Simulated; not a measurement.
Reaction (redistribution): `CB(F)[SiH2]F` + `[CH3][GeH2][Cl]` → `CB(C)[SiH2]F` + `[F][GeH2][Cl]`

Program: an electronic-structure code. Geometries: PBE0-D4/def2-TZVP. ΔE: electronic, gas phase. CBS: MP2 limit from def2 TZ/QZ plus the TZ coupled-cluster correction, frozen cores. DFT in def2-TZVPP. For Ge outer-core shells are correlated without core-valence functions, which leaves a few kJ/mol of doubt a bond. Scalar relativity is left out up to krypton. Each species was taken in one conformer, which may not be the lowest.

```csv
species,PBE-D4 energy (Eh)
`CB(F)[SiH2]F`,-554.93831
`[CH3][GeH2][Cl]`,-2577.82843
`CB(C)[SiH2]F`,-494.95749
`[F][GeH2][Cl]`,-2637.78350
```

Work out ΔE.

ΔE = (-494.95749) + (-2637.78350) − (-554.93831) − (-2577.82843) = 0.02575 Eh = +67.6 kJ/mol. CCSD(T)/CBS gives +72.7 kJ/mol.

Largest T1 diagnostic among the species: 0.013.

Wall-clock times of runs on species here: PBE0-D4/def2-TZVP vibrational analysis (3 runs), 28 s to 2.1 min each. They ran on 2 to 4 threads of Intel Xeon Platinum 8488C (where recorded). Some shared hosts; development build.
